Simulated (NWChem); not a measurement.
Two isomers of C₂H₄F₂OSi, each optimised at PBE0/def2-SVP with NWChem. Flexible species stand in one conformer each, which need not be the lowest. 

A: [C@H]([SiH2]F)(F)C=O
B: O=C([SiH3])C(F)F

Task: Which is lower in energy, by how much, and how do their other properties compare?

Result: A is lower by 34.4 kcal/mol in electronic energy; with zero-point energies, B − A = 32.9 kcal/mol.
|  | A | B |
|---|---|---|
| highest occupied level (eV) | -7.72 | -7.50 |
| orbital gap (eV) | 6.56 | 5.54 |
| dipole (D) | 2.53 | 0.52 |
| highest harmonic frequency (cm⁻¹) | 3046 | 3115 |
| zero-point energy (kcal/mol) | 37.2 | 35.8 |
